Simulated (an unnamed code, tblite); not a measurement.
Isomers of Si₄C₃ (singlet), found by a short tight-binding search and relaxed with r2SCAN-D4/def2-SVP in the unnamed code.

The xTB rows come from tblite. Correlated methods freeze 23 core orbitals.

Run but left out: HF/def2-TZVPP (A: restricted singlet, unstable towards broken spin symmetry).

A: The restricted singlet is unstable towards broken spin symmetry in Hartree–Fock (as tested in another run); at PBE-D4/def2-TZVP, BLYP-D4/def2-TZVP, r2SCAN-D4/def2-TZVP, PBE0-D4/def2-TZVP and others this wasn't settled. At CCSD(T)/def2-TZVPP T1 of the charge 0 singlet is large (up to 0.024), so the single-reference result is doubtful. At CCSD(T)/def2-TZVPP the restricted singlet (for correlated methods, its reference) is unstable: a solution with broken spin symmetry lies lower. B: The restricted singlet is unstable towards broken spin symmetry in Hartree–Fock (as tested in another run); at PBE-D4/def2-TZVP, BLYP-D4/def2-TZVP, r2SCAN-D4/def2-TZVP, PBE0-D4/def2-TZVP and others this wasn't settled. At CCSD(T)/def2-TZVPP T1 of the charge 0 singlet is large (up to 0.022), so the single-reference result is doubtful. At CCSD(T)/def2-TZVPP the restricted singlet (for correlated methods, its reference) is unstable: a solution with broken spin symmetry lies lower. C: At CCSD(T)/def2-TZVPP T1 of the charge 0 singlet is large (up to 0.023), so the single-reference result is doubtful.

Other spin states weren't relaxed.

A:

```tsv
atom	x (Å)	y (Å)	z (Å)
Si1	0.4258	0.4999	2.9245
Si2	-1.1768	0.5508	-1.2534
Si3	-0.9425	1.0448	1.1318
Si4	-0.1488	-0.7084	-2.9087
C5	0.4430	-0.6888	-1.2304
C6	0.6915	-0.1655	1.2955
C7	0.7077	-0.5328	0.0406
```

B:

```xyz
7

Si   -0.299    0.918   -0.651
Si    1.800   -1.523    2.799
Si   -0.466   -1.220    1.909
Si   -1.699    1.710   -3.610
C     1.291   -0.676    1.349
C    -1.025    1.117   -2.176
C     0.398   -0.324    0.381
```

C:

```xyz
7

Si   -0.982   -2.312    0.852
Si    0.840   -1.041    0.980
Si   -1.314   -0.426   -0.370
Si   -1.517    1.560   -1.589
C     2.024    0.332    0.754
C    -0.090    1.083   -0.655
C     1.039    0.804    0.028
```

Problem. Estimate which lies lowest at each level, and how far above it the others are (eV).

Solution. 
| level | A | B | C |
| --- | --- | --- | --- |
| GFN1-xTB | 0.00 | 1.26 | 0.02 |
| GFN2-xTB | 0.00 | 2.72 | 0.45 |
| PBE-D4/def2-TZVP | 0.00 | 1.84 | 0.01 |
| BLYP-D4/def2-TZVP | 0.00 | 1.46 | 0.24 |
| r2SCAN-D4/def2-TZVP | 0.12 | 1.82 | 0.00 |
| PBE0-D4/def2-TZVP | 0.08 | 1.90 | 0.00 |
| ωB97M-V/def2-TZVP | 0.12 | 1.54 | 0.00 |
| MP2/def2-TZVPP | 0.09 | 1.92 | 0.00 |
| CCSD/def2-TZVPP | 0.15 | 1.45 | 0.00 |
| CCSD(T)/def2-TZVPP | 0.11 | 1.59 | 0.00 |
Point groups (tolerance 0.1 Å): A C2v, B not assigned, C Cs. Lower isomers may exist.

Wall time of the runs with 7 atoms in the input: BLYP-D4/def2-TZVP single point in the unnamed code (3 runs), 2.8 to 4.1 s each on 4 threads; PBE-D4/def2-TZVP single point in the unnamed code (3 runs), 3.2 to 4.2 s each on 4 threads; r2SCAN-D4/def2-TZVP single point in the unnamed code (3 runs), 6 to 7 s each on 4 threads; PBE0-D4/def2-TZVP single point in the unnamed code (3 runs), 5.5 to 9 s each on 4 threads; wB97M-V/def2-TZVP single point in the unnamed code (3 runs), 14 to 17 s each on 4 threads; CCSD(T)/def2-TZVPP single point in the unnamed code (3 runs), 8.7 to 9.6 min each on 4 threads. They ran on Arm Neoverse V1. The times give a sense of scale, and aren't a controlled comparison. The hosts were shared, and the unnamed code was a development build.
